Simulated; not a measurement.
Reactions of BH4NOTe (`NB(O)[TeH]`).

Calculated with an electronic-structure code (gas phase, PBE0-D4/def2-TZVP geometries, no zero-point term in ΔE). CCSD(T)/CBS is the MP2 limit (def2-TZVPP, def2-QZVPP) plus CCSD(T) − MP2 in def2-TZVPP, frozen cores. This one scheme is used for every species. Elements past krypton have def2 core potentials. For Ge, Te outer-core shells are correlated without core-valence functions, which leaves a few kJ/mol of doubt a bond. Scalar relativity is left out up to krypton. Each species was taken in one conformer, which may not be the lowest.

| reaction | MP2/CBS(def2) (kcal/mol) | CCSD/CBS(def2) (kcal/mol) | CCSD(T)/CBS(def2) (kcal/mol) |
| --- | --- | --- | --- |
| `NB(O)[TeH]` + `CC(F)S` → `NB(F)[TeH]` + `CC(O)S` | -3.5 | -3.3 | -3.3 |
| `NB(O)[TeH]` + `N[Si]O` → `OB(O)[TeH]` + `N[Si]N` | 3.3 | 3.4 | 3.1 |
| `NB(O)[TeH]` + `NC[SiH2]F` → `NC([TeH])[SiH2]F` + `NBO` | 9.8 | 11.7 | 10.3 |
| `NB(O)[TeH]` + `OC(F)C1C=C1` → `NB(O)C1C=C1` + `OC(F)[TeH]` | 16.9 | 16.8 | 16.2 |
| `NB(O)[TeH]` + `[CH3][GeH3]` → `[GeH3][CH2][TeH]` + `NBO` | 15.9 | 15.9 | 15.7 |
| `NB(O)[TeH]` + `C=CCO` → `C=CC[TeH]` + `NB(O)O` | -32.8 | -31.7 | -31.6 |
| `NB(O)[TeH]` + `C1=NC1` → `[TeH]C1=NC1` + `NBO` | 9.4 | 10.3 | 9.8 |
| `NB(O)[TeH]` + `CC` → `CCB(N)O` + H₂Te | 12.8 | 10.4 | 10.8 |
| `NB(O)[TeH]` + `CCF` → `CC(F)[TeH]` + `NBO` | 18.4 | 18.2 | 17.7 |
| `NB(O)[TeH]` + `NBF` → `NB(F)[TeH]` + `NBO` | -0.8 | -1.1 | -1.1 |

Largest T1 diagnostic: 0.014, for `N[Si]O`.

Wall-clock times of runs on species here (3 to 13 atoms): PBE0-D4/def2-TZVPP single point (26 runs), 0.25 to 7.5 s each; PBE0-D4/def2-TZVP vibrational analysis (23 runs), 1.5 s to 4.3 min each. They ran on 2 to 4 threads of various AMD EPYC, Arm Neoverse and Intel Xeon processors (where recorded). Some hosts were shared with other jobs. The program was a development build.
